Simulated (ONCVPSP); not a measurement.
# Cutoff test, chromium, ONCV

ONCVPSP 4.0.1 input, shortened (lines: element, Z, core and valence counts, functional; n l f; lmax; l rc ep ncon nbas qcut; lloc lpopt rc5 dvloc0; l nproj debl; icmod fcfact rcfact), PW91, scalar-relativistic:

```
  Cr 24.00    3    5  -109134      upf
    1    0    2.00
    2    0    2.00
    2    1    6.00
    3    0    2.00
    3    1    6.00
    3    2    5.00
    4    0    0.50
    4    1    0.50
    2
    0    1.70    0.00    4    7    5.50
    1    1.95    0.00    4    9    8.50
    2    2.05    0.00    4    8    8.50
    4    5    1.65    0.00
    0    2    1.40
    1    2    1.60
    2    2    2.80
    3    3.75    1.30
```

Task: For each optimised wave give the share of its norm inside rc, the residual kinetic energy above qcut (Ha) and the cutoffs (Ha) for errors of 10, 1, 0.1 and 0.01 mHa per electron.

Result:

| wave | norm inside rc | residual KE | 10 mHa | 1 mHa | 0.1 mHa | 0.01 mHa |
| --- | --- | --- | --- | --- | --- | --- |
| 3s | 0.975 | 1.0e-05 | 7.6 | 9.9 | 11.8 | 15.7 |
| 4s | 0.062 | 7.1e-05 | 5.2 | 7.6 | 12.8 | 48.5 |
| 3p | 0.977 | 1.0e-08 | 17.4 | 22.1 | 25.9 | 29.2 |
| 4p | 0.029 | 2.3e-09 | 10.0 | 16.1 | 21.4 | 25.7 |
| 3d | 0.793 | 1.8e-06 | 21.0 | 25.3 | 29.0 | 32.0 |
| d projector 2 | 0.169 | 6.1e-06 | 23.9 | 28.7 | 32.3 | 35.4 |

The occupied waves need 25 Ha and 29 Ha for 1 and 0.1 mHa. 1 of 4 tests not solved or not reliable.

Cost: the ONCVPSP run behind this took 6.3 s (wall time) on one thread (processor not recorded). Command: `oncvpsp.x < Cr.dat > Cr.out`.
